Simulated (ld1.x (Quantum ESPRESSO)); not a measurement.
## Reading a pseudo-wave (astatine (At))

Columns: radius, all-electron u(r) and pseudo u(r) of the 5d shell (level -45.63 eV) of astatine in the configuration [Xe] 4f14 5d10 6s1 6p6; revPBE, non-relativistic, TM scheme, ld1.x (Quantum ESPRESSO) 7.5.

```
r (bohr)  all-electron  pseudo
   0.103        0.3933  0.0062
   0.205       -0.2013  0.0462
   0.308       -0.5775  0.1437
   0.410       -0.3626  0.3000
   0.513        0.0946  0.5007
   0.615        0.5264  0.7091
   0.718        0.8411  0.8927
   0.820        1.0206  1.0198
   0.923        1.0916  1.0806
   1.025        1.0836  1.0772
   1.128        1.0256  1.0245
   1.230        0.9403  0.9415
   1.332        0.8428  0.8440
   1.435        0.7422  0.7427
   1.538        0.6455  0.6456
   1.640        0.5571  0.5571
   1.743        0.4768  0.4768
   1.845        0.4066  0.4066
   1.948        0.3447  0.3447
   2.050        0.2917  0.2917
   2.153        0.2457  0.2457
   2.255        0.2068  0.2068
   2.358        0.1734  0.1734
   2.460        0.1454  0.1454
   2.562        0.1217  0.1217
   2.665        0.1016  0.1016
```

How many radial nodes do the two functions have?

The all-electron 5d function has n − l − 1 = 2; the pseudo-wave has 0, since the states of the same l below it are removed with the core.

At about which radius was the pseudo-wave matched?

1.75 bohr. The columns agree to 0.0005 from 1.54 bohr on; several derivatives are matched, so the curves merge somewhat inside the radius.

Is the pseudo-wave norm-conserving?

Yes: the TM scheme keeps the norm inside the radius equal to the all-electron one, which fixes the energy derivative of the logarithmic derivative at the level.

The calculation behind this took 2.3 s (wall time) on one thread (processor not recorded).
